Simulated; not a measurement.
Reactions of CH$_{7}$BGe, SMILES `B[CH2][GeH3]`.

Gas-phase electronic energies from the program, PBE0-D4/def2-TZVP geometries. CCSD(T)/CBS is the MP2 limit (def2-TZVPP, def2-QZVPP) plus CCSD(T) − MP2 in def2-TZVPP, frozen cores. This one scheme is used for every species, atoms too. Functionals use def2-TZVPP. No spin–orbit coupling; open shells (•) take unrestricted orbitals. Spin–orbit coupling would lower the free atoms: a little for B, C; clearly for Ge. For As, Ge, Se outer-core shells are correlated without core-valence functions, so the limit isn't a true one: a few kJ/mol of doubt a bond, and 10 to 20 or more in all where bonds break to atoms. Scalar relativity is left out up to krypton. Each species was taken in one conformer, which may not be the lowest.

```json
{"reaction": "`B[CH2][GeH3]` + `OC(O)F` → `OC(F)[O][GeH3]` + `BC`", "CCSD/CBS(def2) (kJ/mol)": "-27", "MP2/CBS(def2) (kJ/mol)": "-24", "PBE-D4 (kJ/mol)": "-22", "CCSD(T)/CBS(def2) (kJ/mol)": "-25"}
{"reaction": "`B[CH2][GeH3]` + `[AsH3]` → `B[AsH2]` + `[CH3][GeH3]`", "CCSD/CBS(def2) (kJ/mol)": "-2", "MP2/CBS(def2) (kJ/mol)": "-2", "PBE-D4 (kJ/mol)": "-1", "CCSD(T)/CBS(def2) (kJ/mol)": "-2"}
{"reaction": "`B[CH2][GeH3]` + `CCBO` → `BCCBO` + `[CH3][GeH3]`", "CCSD/CBS(def2) (kJ/mol)": "24", "MP2/CBS(def2) (kJ/mol)": "27", "PBE-D4 (kJ/mol)": "26", "CCSD(T)/CBS(def2) (kJ/mol)": "26"}
{"reaction": "`B[CH2][GeH3]` + `[NH2][GeH3]` → `[GeH3][NH][GeH3]` + `BC`", "CCSD/CBS(def2) (kJ/mol)": "-2", "MP2/CBS(def2) (kJ/mol)": "-1", "PBE-D4 (kJ/mol)": "6", "CCSD(T)/CBS(def2) (kJ/mol)": "-1"}
{"reaction": "`B[CH2][GeH3]` → B• + C• + Ge• + 7 H•", "CCSD/CBS(def2) (kJ/mol)": "3208", "MP2/CBS(def2) (kJ/mol)": "3231", "PBE-D4 (kJ/mol)": "3238", "CCSD(T)/CBS(def2) (kJ/mol)": "3237"}
{"reaction": "`B[CH2][GeH3]` → `BC` + `[GeH2]`", "CCSD/CBS(def2) (kJ/mol)": "170", "MP2/CBS(def2) (kJ/mol)": "195", "PBE-D4 (kJ/mol)": "172", "CCSD(T)/CBS(def2) (kJ/mol)": "177"}
{"reaction": "`B[CH2][GeH3]` + `OB(O)O` → `OB(O)[O][GeH3]` + `BC`", "CCSD/CBS(def2) (kJ/mol)": "-23", "MP2/CBS(def2) (kJ/mol)": "-18", "PBE-D4 (kJ/mol)": "-15", "CCSD(T)/CBS(def2) (kJ/mol)": "-20"}
{"reaction": "`B[CH2][GeH3]` + `[GeH3][SeH]` → `[GeH3][Se][GeH3]` + `BC`", "CCSD/CBS(def2) (kJ/mol)": "-58", "MP2/CBS(def2) (kJ/mol)": "-60", "PBE-D4 (kJ/mol)": "-57", "CCSD(T)/CBS(def2) (kJ/mol)": "-56"}
{"reaction": "`B[CH2][GeH3]` → `[BH2]`• + `[CH2][GeH3]`•", "CCSD/CBS(def2) (kJ/mol)": "466", "MP2/CBS(def2) (kJ/mol)": "494", "PBE-D4 (kJ/mol)": "476", "CCSD(T)/CBS(def2) (kJ/mol)": "478"}
{"reaction": "`B[CH2][GeH3]` + `Cl[SiH2][SeH]` → `B[Se][SiH2]Cl` + `[CH3][GeH3]`", "CCSD/CBS(def2) (kJ/mol)": "-68", "MP2/CBS(def2) (kJ/mol)": "-73", "PBE-D4 (kJ/mol)": "-72", "CCSD(T)/CBS(def2) (kJ/mol)": "-71"}
```

Largest T1 diagnostic: 0.014, for `B[AsH2]`.

Wall times of runs on species here (3 to 13 atoms): PBE-D4/def2-TZVPP single point (20 runs), 0.35 to 6.5 s each on 2 to 4 threads; PBE0-D4/def2-TZVPP single point (20 runs), 0.35 to 5.5 s each on 2 to 4 threads; CCSD(T)/def2-QZVPP single point (5 runs), 5.5 s to 2.5 min each on 2 threads, plus one NVIDIA H100 GPU for 2 of the runs; MP2/def2-QZVPP single point (15 runs), 8 to 40 s each on 2 to 4 threads; CCSD(T)/def2-TZVPP single point (20 runs), 0.95 s to 4.3 min each on 2 to 4 threads, plus one NVIDIA H100 GPU for one of the runs; PBE0-D4/def2-TZVP vibrational analysis (16 runs), 1.7 s to 4 min each on 2 to 4 threads. They ran on various AMD EPYC and Arm Neoverse processors (where recorded). Some hosts and some GPUs were shared, and the program was a development build.
